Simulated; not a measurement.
Results of a calculation; reference values are marked as such.
All-electron atom: Ra III in [Xe] 4f14 5d10 6s1 6p6 7p1 (not the ground configuration).

Level of theory: scalar-relativistic Kohn-Sham, PBEsol, spin-unpolarised, spherical densities, point nucleus (a radial shooting solver on a logarithmic mesh with Libxc functionals).

Energy parts (eV):
part                       energy
total                  -679357.95
kinetic                 785987.79
electron-nucleus      -1707776.36
Hartree                 254112.99
exchange-correlation    -11682.36

Orbitals (lengths in bohr, moments of r in powers of bohr; r(90%) holds 90 % of the orbital's charge):
1s: occ. 2; eigenvalue (eV) -104230.1; r(90%) 0.0268
2s: occ. 2; eigenvalue (eV) -19171.77; r(90%) 0.0954
2p: occ. 6; eigenvalue (eV) -16150.94; r(90%) 0.0922
3s: occ. 2; eigenvalue (eV) -4770.619; r(90%) 0.232
3p: occ. 6; eigenvalue (eV) -3922.460; r(90%) 0.241
3d: occ. 10; eigenvalue (eV) -3137.711; r(90%) 0.226
4s: occ. 2; eigenvalue (eV) -1185.223; r(90%) 0.492
4p: occ. 6; eigenvalue (eV) -907.8247; r(90%) 0.533
4d: occ. 10; eigenvalue (eV) -612.2253; r(90%) 0.570
4f: occ. 14; eigenvalue (eV) -292.6585; r(90%) 0.605
5s: occ. 2; eigenvalue (eV) -262.3880; r(90%) 1.03
5p: occ. 6; eigenvalue (eV) -179.4322; r(90%) 1.18
5d: occ. 10; eigenvalue (eV) -88.8259; r(90%) 1.45
6s: occ. 1; eigenvalue (eV) -53.2464; r(90%) 2.33
6p: occ. 6; eigenvalue (eV) -33.7292; r(90%) 2.85
7p: occ. 1; eigenvalue (eV) -10.7484; r(90%) 6.58

The highest occupied level is 7p at -10.748 eV. Summed over all electrons, <r^2> = 76.83 bohr^2, which gives a Langevin (diamagnetic) susceptibility term of -60.9 x 10^-6 cm^3/mol.

The run behind this took 0.24 s of wall time on one thread (processor not recorded).
